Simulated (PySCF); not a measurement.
In(Cl)2(Me)(SH2) (CH5Cl2InS), SMILES S.[CH3][In]([Cl])[Cl] (of its parts, which are bonded in the computed structure), neutral, multiplicity 1.

The structure is a stationary point at B3LYP-D3(BJ)/def2-SVP. The structure was generated by enumeration; whether it is a known compound was not checked. The def2 effective core potentials stand for the cores of In; spin–orbit coupling is left out.

All values below come from B3LYP/def2-TZVP run with PySCF.

Isolated molecule, no solvent.

```json
{
 "total_energy": "-1550.13624 hartree",
 "highest_occupied_level": "-7.87 eV",
 "lowest_empty_level": "-1.61 eV",
 "orbital_gap": "6.26 eV",
 "dipole_moment": "4.84 D",
 "quadrupole, principal values (traceless, Buckingham form, about the centre of nuclear charge)": "-12.37, 0.62, 11.74 D·Å",
 "mean_static_polarisability": "97.6 bohr³ (14.46 Å³)",
 "polarisability_principal_values": "90.5, 99.4, 102.8 bohr³"
}
```
